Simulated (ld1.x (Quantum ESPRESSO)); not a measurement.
# Plane-wave convergence, TM semilocal potential for Cs

```json
{"Element": "caesium", "Generator": "ld1.x (Quantum ESPRESSO) 7.5", "Type": "norm-conserving Troullier–Martins (semilocal form)", "Functional": "LDA (PZ)", "Relativity": "scalar-relativistic", "Frozen core": "[Kr] 4d10 5s2", "Valence charge": "7", "Reference configuration": "5p6 5d0 6s1 6p0", "Partial waves": "5p (bound): rc 2.55 bohr; 5d (bound, empty): rc 4.20 bohr; 6s (bound): rc 4.20 bohr", "Local potential": "the s channel", "Core correction": "none"}
```

The pseudo-atom Hamiltonian at the reference potential is diagonalised in spherical Bessel functions j_l(qr) that vanish at 20 bohr, with q² up to the cutoff. All-electron valence levels (Ry): 5p -1.0001, 6p -0.0573, 5d -0.0353, 6s -0.1637.

Question: How do the lowest levels (Ry) of each channel move with the cutoff, and are there ghosts?

Answer:

```csv
cutoff (Ry),p #1,p #2,p #3,d #1,d #2,s #1,s #2,Σ f·Δε (mRy)
8,-0.9937,-0.0569,0.0612,-0.0349,0.0546,-0.1637,0.0104,38.5
12,-0.9956,-0.0570,0.0612,-0.0350,0.0545,-0.1637,0.0104,27.1
18,-0.9997,-0.0572,0.0611,-0.0351,0.0545,-0.1637,0.0104,2.5
21,-0.9999,-0.0572,0.0610,-0.0351,0.0545,-0.1637,0.0104,1.2
30,-1.0000,-0.0572,0.0610,-0.0351,0.0545,-0.1637,0.0104,0.5
40,-1.0001,-0.0572,0.0610,-0.0351,0.0545,-0.1637,0.0104,0.1
400,-1.0001,-0.0572,0.0610,-0.0351,0.0545,-0.1637,0.0104,0.0
```

Result: no extra level below or beside the all-electron valence levels (p, d, s tested); the semilocal form is local in each channel, so this says nothing of the separable form that plane-wave codes build from it; 10 mRy is reached at 15 Ry and 1 mRy at 30 Ry.

1 of 8 tests not solved or not reliable.

Run time: the calculation behind this took 3.6 s of wall time on one thread (processor not recorded).
